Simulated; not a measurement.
The same group exchange along the group O, S, Se, Te.

Computed with an electronic-structure code on PBE0-D4/def2-TZVP structures; ΔE is electronic, products minus reactants. CCSD(T)/CBS adds triple-zeta CCSD(T) − MP2 to the extrapolated MP2 energy (def2 sets, frozen cores). For Ge, Se outer-core shells are correlated without core-valence functions, which leaves a few kJ/mol of doubt a bond. Scalar relativity is left out up to krypton.

Q: Order these by ΔE at CCSD(T)/CBS, lowest first. (An estimate is asked.)
A. `[GeH3][S][GeH3]` + `C=C[SiH3]` → `C=[C]([SiH3])[GeH3]` + `[SH][GeH3]`
B. `[GeH3][O][GeH3]` + `C=C[SiH3]` → `C=[C]([SiH3])[GeH3]` + `[OH][GeH3]`
C. `[GeH3][Se][GeH3]` + `C=C[SiH3]` → `C=[C]([SiH3])[GeH3]` + `[GeH3][SeH]`

A: B (+36.5 kJ/mol), A (+57.0 kJ/mol), C (+69.2 kJ/mol).

Largest T1 diagnostic: 0.012, for `[GeH3][O][GeH3]`.

Wall times of runs on species here: PBE0-D4/def2-TZVP vibrational analysis (7 runs), 11 s to 2.4 min each. They ran on 2 to 4 threads of various Arm Neoverse and Intel Xeon processors (where recorded). Some shared hosts; development build.
